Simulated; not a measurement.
One geometry of [closo-2-CB6 (H on C)]- (CH₇B₆⁻), several levels of theory.

```yaml
crystal:
  periodic: [false, false, false]
  atoms:
    - {symbol: B, position_ang: [-0.760547, -1.164350, 0.172125]}
    - {symbol: B, position_ang: [-0.744632, 0.380646, -0.801664]}
    - {symbol: B, position_ang: [1.054741, 0.587605, -0.749710]}
    - {symbol: B, position_ang: [0.185131, 1.307972, 0.467789]}
    - {symbol: B, position_ang: [0.789746, -0.391986, 0.751453]}
    - {symbol: B, position_ang: [0.460637, -0.965712, -0.935488]}
    - {symbol: C, position_ang: [-0.824284, 0.205689, 0.916697]}
    - {symbol: H, position_ang: [-1.493616, -2.095071, 0.433307]}
    - {symbol: H, position_ang: [-1.548712, 0.386450, 1.722310]}
    - {symbol: H, position_ang: [-1.635882, 0.806335, -1.510373]}
    - {symbol: H, position_ang: [1.952269, 1.110627, -1.376230]}
    - {symbol: H, position_ang: [0.229671, 2.410447, 0.972212]}
    - {symbol: H, position_ang: [1.498907, -0.772194, 1.662677]}
    - {symbol: H, position_ang: [0.836551, -1.806437, -1.725106]}
basis:
  gaussian: {orbitals: def2-TZVPD, initial_orbitals: start.molden}
total_charge: -1
correlation: {method: mp2}
scf: {omitted_lower_state_checks: [starts]}
output: {orbitals: {seedname: orbitals}}
```

The file start.molden holds the orbitals of an earlier run on this structure, at another level or in another basis.

```sh
$ dft run in.yaml --threads 4 --pin off --events-out ev --progress --plain --max-ram 4787MiB
```

Output, abridged:

```
Functional definition: HF
  name "HF"
  cite "Fock, Z. Phys. 61, 126 (1930) doi:10.1007/BF01340294"
  parent pbe
  exchange = exact_x
  correlation = 0
these checks for a lower state are left out or cut short: starts
2116 factors; integrals over basis functions are off by at most 7.8e-4 eV
mean field evaluation 1: about -5173.2187 eV, gradient 2.3e1 eV
mean field evaluation 2: about -5173.8986 eV, gradient 6.4e-1 eV
mean field evaluation 4: about -5173.9823 eV, gradient 2.3e-3 eV
mean field evaluation 8: about -5173.9823 eV, gradient 5.9e-7 eV
mean field -5173.98233587 eV, -190.1403437920 hartree, gradient 5.7e-7 eV, S^2 0.000000; 0 other end points of the search recorded, 0 dependent functions left out
7 core orbitals not correlated: weight in the atoms' cores, before any rotation towards them, 1.000 or more for the frozen orbitals, at most 0.000 for the correlated occupied ones
reference -5173.98233587 eV, -190.1403437920 hartree; 15, 15 occupied and 300, 300 virtual orbitals, 2116 factors
second order -23.08131275 eV of doubles, -0.00000000 eV of singles
Total energy: -5197.06364862 eV, -190.9885663905 hartree
Checks for a lower state left out: starts
```

Hardware: 4 threads of Intel Xeon on a shared host. Wall time 7.5 s, peak host memory 1.1 GiB.

As the first input, with `gaussian: {orbitals: STO-3G}`, `hamiltonian: {xc: hf}` and without the key `correlation` (abridged; 0.2 s):

```
Functional definition: HF
mean field -5107.31182029 eV, -187.6902475355 hartree, gradient 6.6e-5 eV, S^2 0.000000
Total energy: -5107.31182029 eV, -187.6902475355 hartree
Checks for a lower state left out: starts
```

As the first input, with `hamiltonian: {xc: pbe0, dispersion: d4}` and without the key `correlation` (abridged; 4.3 s):

```
Functional definition: PBE0
mean field -5206.74661070 eV, -191.3444086837 hartree, gradient 1.8e-5 eV, S^2 0.000000
Total energy: -5207.10984736 eV, -191.3577573846 hartree
Checks for a lower state left out: starts
```

As the first input, with `hamiltonian: {xc: hse06, dispersion: d4}` and without the key `correlation` (abridged; 4.7 s):

```
Functional definition: HSE06
mean field -5206.33261528 eV, -191.3291946327 hartree, gradient 1.7e-5 eV, S^2 0.000000
Total energy: -5206.67034015 eV, -191.3416057927 hartree
Checks for a lower state left out: starts
```

As the first input, with `hamiltonian: {xc: {name: CAM-B3LYP}, dispersion: d4}` and without the key `correlation` (abridged; 6 s):

```
Functional definition: CAM-B3LYP
mean field -5209.41458028 eV, -191.4424547573 hartree, gradient 2.4e-5 eV, S^2 0.000000
Total energy: -5209.78177807 eV, -191.4559490273 hartree
Checks for a lower state left out: starts
```

The first input with `hamiltonian: {xc: pbe, dispersion: d4}`, `output: {forces: true, orbitals: {seedname: orbitals}}` and without the key `correlation` (abridged; 4.3 s):

```
Functional definition: PBE
mean field -5205.31323300 eV, -191.2917330249 hartree, gradient 1.2e-5 eV, S^2 0.000000
Total energy: -5205.74740871 eV, -191.3076886879 hartree
Atom 0 force     0.018417    -0.019342    -0.027747 eV/Å
Atom 1 force    -0.089307     0.049591    -0.124351 eV/Å
Atom 2 force    -0.041909    -0.004422     0.039304 eV/Å
Atom 3 force     0.027951     0.006708    -0.024370 eV/Å
Atom 4 force     0.121675    -0.056696     0.088984 eV/Å
Atom 5 force    -0.032027     0.023451     0.043202 eV/Å
Atom 6 force    -0.088314     0.021942     0.097757 eV/Å
Atom 7 force     0.134161     0.171857    -0.046972 eV/Å
Atom 8 force     0.167671    -0.041928    -0.186479 eV/Å
Atom 9 force     0.166422    -0.080573     0.140870 eV/Å
Atom 10 force    -0.163494    -0.090591     0.116463 eV/Å
Atom 11 force    -0.008969    -0.203159    -0.092141 eV/Å
Atom 12 force    -0.140419     0.073963    -0.169722 eV/Å
Atom 13 force    -0.071858     0.149198     0.145202 eV/Å
Dipole moment:    -0.322847     0.080537     0.359022 e Å
Checks for a lower state left out: starts
```

First input, but with `gaussian: {orbitals: def2-SVPD, initial_orbitals: start.molden}`, `correlation: {method: ccsd_t}` (abridged; 32 s):

```
Functional definition: HF
mean field -5168.92175003 eV, -189.9543706927 hartree, gradient 3.0e-6 eV, S^2 0.000000
7 core orbitals not correlated: weight in the atoms' cores, before any rotation towards them, 1.000 or more for the frozen orbitals, at most 0.000 for the correlated occupied ones
second order -20.28719992 eV of doubles, -0.00000000 eV of singles
cycle   1  -20.70073008 eV  change   -4.1e-1 eV  update   1.1e-1
cycle   2  -21.32138628 eV  change   -6.2e-1 eV  update   2.9e-2
cycle   3  -21.40795311 eV  change   -8.7e-2 eV  update   1.1e-2
cycle   4  -21.40429224 eV  change    3.7e-3 eV  update   2.4e-3
cycle   5  -21.40493897 eV  change   -6.5e-4 eV  update   9.6e-4
cycle   6  -21.40486985 eV  change    6.9e-5 eV  update   2.7e-4
cycle   7  -21.40468393 eV  change    1.9e-4 eV  update   9.7e-5
cycle   8  -21.40468834 eV  change   -4.4e-6 eV  update   3.3e-5
perturbative correction -1.07664434 eV, -0.0395659497 hartree
Total energy: -5191.40308271 eV, -190.7805444302 hartree
Checks for a lower state left out: starts
```

Geometry: PBE-D4/def2-SVPD.

HSE06 is defined as in plane-wave codes, on full-range PBE exchange. Correlated methods freeze 7 core orbitals.
